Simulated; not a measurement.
Reactions of CH7ClOSi2, SMILES `C[Si](O)([SiH3])Cl`.

Computed with an electronic-structure code on PBE0-D4/def2-TZVP structures; ΔE is electronic, products minus reactants. CBS: MP2 limit from def2 TZ/QZ plus the TZ coupled-cluster correction, frozen cores. This one scheme is used for every species. Open shells (•) are unrestricted, without spin–orbit coupling. Each species was taken in one conformer, which may not be the lowest.

(1) Order these by ΔE at CCSD(T)/CBS, lowest first. (Estimate.)
A. `C[Si](O)([SiH3])Cl` + `CC(C)S` → `CSC(C)C` + `O[SiH]([SiH3])Cl`
B. `C[Si](O)([SiH3])Cl` → `[SiH3]CO[SiH2]Cl`
C. `C[Si](O)([SiH3])Cl` + `[OH][Al]([F])[SH]` → `[F][Al]([SH])[O][SiH3]` + `C[SiH](O)Cl`
D. `C[Si](O)([SiH3])Cl` + NH₃ → `C[Si](N)(O)Cl` + SiH₄
E. `C[Si](O)([SiH3])Cl` + HCl → `C[Si]([SiH3])(Cl)Cl` + H₂O
F. `C[Si](O)([SiH3])Cl` + `N=C(N)O` → `CNC(=N)O` + `O[SiH]([SiH3])Cl`
G. `C[Si](O)([SiH3])Cl` → `[CH3]`• + `O[Si]([SiH3])Cl`•
H. `C[Si](O)([SiH3])Cl` + CH₄ → `C[Si](C)([SiH3])Cl` + H₂O

Largest T1 diagnostic: 0.015, for `O[Si]([SiH3])Cl`•.

## Answers

(1) C (-27.5 kcal/mol), D (-18.6 kcal/mol), E (-1.3 kcal/mol), A (+14.3 kcal/mol), F (+18.5 kcal/mol), H (+23.6 kcal/mol), B (+28.7 kcal/mol), G (+94.2 kcal/mol).

Wall-clock times of runs on species here: PBE0-D4/def2-TZVP vibrational analysis (17 runs), 0.8 s to 4.4 min each. They ran on 2 to 4 threads of various AMD EPYC and Arm Neoverse processors (where recorded). Some shared hosts; development build.
